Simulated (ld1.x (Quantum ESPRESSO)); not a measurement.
Reading a pseudo-wave (americium)

Columns: radius, all-electron u(r) and pseudo u(r) of the 6p shell (level -22.84 eV) of americium in the configuration [Xe] 4f14 5d10 5f7 6s2 6p6 6d0 7s2 7p0; revPBE, scalar-relativistic, PAW scheme, ld1.x (Quantum ESPRESSO) 7.5.

| r (bohr) | all-electron | pseudo |
| --- | --- | --- |
| 0.222 | 0.2753 | 0.0319 |
| 0.445 | -0.2740 | 0.1221 |
| 0.668 | -0.3828 | 0.2536 |
| 0.890 | 0.1423 | 0.4014 |
| 1.112 | 0.6080 | 0.5399 |
| 1.335 | 0.8436 | 0.6466 |
| 1.558 | 0.8944 | 0.7052 |
| 1.780 | 0.8385 | 0.7107 |
| 2.002 | 0.7342 | 0.6686 |
| 2.225 | 0.6158 | 0.5916 |
| 2.448 | 0.5025 | 0.4973 |
| 2.670 | 0.4029 | 0.4027 |
| 2.892 | 0.3191 | 0.3191 |
| 3.115 | 0.2502 | 0.2502 |
| 3.338 | 0.1950 | 0.1950 |
| 3.560 | 0.1514 | 0.1514 |
| 3.782 | 0.1171 | 0.1171 |
| 4.005 | 0.0902 | 0.0902 |
| 4.228 | 0.0693 | 0.0693 |
| 4.450 | 0.0531 | 0.0531 |
| 4.672 | 0.0407 | 0.0407 |
| 4.895 | 0.0310 | 0.0310 |
| 5.118 | 0.0236 | 0.0236 |
| 5.340 | 0.0179 | 0.0179 |
| 5.562 | 0.0136 | 0.0136 |
| 5.785 | 0.0103 | 0.0103 |

**Question.** How many radial nodes do the two functions have?

**Answer.** The all-electron 6p function has n − l − 1 = 4 (the table is too coarse to show those close to the nucleus); the pseudo-wave has 0, since the states of the same l below it are removed with the core.

**Question.** At about which radius was the pseudo-wave matched?

**Answer.** 3.00 bohr. The columns agree to 0.0005 from 2.67 bohr on; several derivatives are matched, so the curves merge somewhat inside the radius.

**Question.** Where does each function peak?

**Answer.** Outermost all-electron maximum near 1.56 bohr, pseudo maximum near 1.78 bohr (to the table’s step).

**Question.** Is the pseudo-wave norm-conserving?

**Answer.** No, it belongs to a PAW set: the norm inside the radius is not constrained, and the difference is carried by the augmentation charge.

Cost: the run behind this needed 2 s (wall time) on one thread (processor not recorded).
